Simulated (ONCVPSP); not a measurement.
**A failed generation for francium**

Input:

```
# ATOM AND REFERENCE CONFIGURATION
# atsym  z   nc   nv     iexc    psfile
  Fr 87.00   13    3        4      upf
#
#   n    l    f
    1    0    2.00
    2    0    2.00
    2    1    6.00
    3    0    2.00
    3    1    6.00
    3    2   10.00
    4    0    2.00
    4    1    6.00
    4    2   10.00
    4    3   14.00
    5    0    2.00
    5    1    6.00
    5    2   10.00
    6    0    2.00
    6    1    6.00
    7    0    1.00
#
# PSEUDOPOTENTIAL AND OPTIMIZATION
# lmax
    2
#
#   l,   rc,      ep,       ncon, nbas, qcut
    0    2.65    0.00    4    8    3.90
    1    2.85    0.00    3    8    6.70
    2    2.85    0.25    4    8    3.50
#
# LOCAL POTENTIAL
# lloc, lpopt,  rc(5),   dvloc0
    4    5    2.15    6.00
#
# VANDERBILT-KLEINMAN-BYLANDER PROJECTORs
# l, nproj, debl
    0    2    0.40
    1    2    0.70
    2    2    3.50
#
# MODEL CORE CHARGE
# icmod, fcfact, rcfact
    3    3.50    1.35
#
# LOG DERIVATIVE ANALYSIS
# epsh1, epsh2, depsh
   -3.00    5.00    0.02
#
# OUTPUT GRID
# rlmax, drl
    6.00    0.01
#
# TEST CONFIGURATIONS
# ncnf
    4
# nvcnf
#   n    l    f
    3
    6    0    2.00
    6    1    6.00
    7    0    0.00
#
    3
    6    0    2.00
    6    1    6.00
    7    0    0.50
#
    4
    6    0    2.00
    6    1    6.00
    7    0    0.00
    7    1    1.00
#
    3
    6    0    1.00
    6    1    6.00
    7    0    1.00
#
```

```bash
oncvpsp.x < Fr.dat > Fr.out
```

End of the output:

```
    Optimizing pswf for qcut=   3.90 a_B^-1,  ecut=   7.60 Ha
    Residual kinetic energy error=  2.83D-05 Ha

    Energy error per electron        Cutoff
         Ha          eV             Ha
         0.01000     0.27211        1.51
         0.00100     0.02721        5.05
         0.00010     0.00272        6.78
         0.00001     0.00027       10.72

   Wellstate for l =  1  n =  7
     eigenvalue =   0.2514
     asymptotic potential =   0.7514
     half-point radius =  5.5401

Calculating optimized projector #   1

 for l=   1

    Fraction of norm inside rc  0.800789
    Optimizing pswf for qcut=   6.70 a_B^-1,  ecut=  22.45 Ha
    Residual kinetic energy error=  3.31D-10 Ha
 ERROR pspot:  first pseudo wave function has node,          program will stop
 ERROR pspot: try changing psp parameters for this l
```

Question: Why did it fail, and what change makes it run?

Answer: The run stopped because the optimised pseudo-wave of the first projector has a node, so the radial equation cannot be inverted for a potential. A run that differs only in the following succeeds: p: qcut 5.1. Other answers can fit too; this one was computed.

Of two timed runs behind this (1 unconverged or failed), the shorter lasted 0.67 s of wall time and the longer 4.6 s, on one thread (processor not recorded).
